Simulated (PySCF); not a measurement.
Intended: H7N3Sn (SMILES [NH2][SnH]([NH2])[NH2]), singlet, geometry from GFN2-xTB (such geometries of metal compounds can be far from the true shape) (all electrons, no relativity), CASSCF(6,4)/STO-3G run with PySCF.

PySCF was given this input:
```python
from pyscf import gto, scf, mcscf
import numpy

mol = gto.M(
    atom='''
Sn   -0.07531711    0.03009993   -0.22964747
N    -0.30979477    1.79988540    0.72011942
N     1.84410964   -0.53887471   -0.20486924
N    -0.99023460   -1.43762093    0.83466321
H    -0.49692725    0.26922319   -1.84273182
H    -0.27371122    1.70210510    1.72745946
H    -1.17651885    2.27743365    0.51296819
H     2.48758222    0.22132093   -0.38134931
H     2.11941956   -0.94847365    0.67899582
H    -2.00140207   -1.42758354    0.79275497
H    -0.70114916   -2.36275026    0.54488230
''',
    basis='sto-3g',
    verbose=3,
)

mf = scf.RHF(mol)
mf.kernel()
mc = mcscf.CASSCF(mf, 50, 6)
mc.fix_spin_(ss=0.0)
mc.kernel()
occ = numpy.linalg.eigvalsh(mc.fcisolver.make_rdm1(mc.ci, mc.ncas, mc.nelecas))[::-1]
ss = mc.fcisolver.spin_square(mc.ci, mc.ncas, mc.nelecas)[0]
print('natural occupations', occ.round(4), ' <S^2>', round(ss, 4))
```

The log (banner, timings and long lists left out):

```
converged SCF energy = -6128.62022279644
Traceback (most recent call last):
  File "input.py", line 26, in <module>
  File "site-packages/pyscf/mcscf/mc1step.py", line 870, in kernel
  File "site-packages/pyscf/mcscf/casci.py", line 878, in check_sanity
AssertionError
```

Question: Diagnose this run.

Answer: The active space reaches past the basis. The run stops with an error: `AssertionError`. Mend: 4 orbitals.
```diff
 mf.kernel()
-mc = mcscf.CASSCF(mf, 50, 6)
+mc = mcscf.CASSCF(mf, 4, 6)
 mc.fix_spin_(ss=0.0)
```
The mended run converges to -6128.63299 Eh.
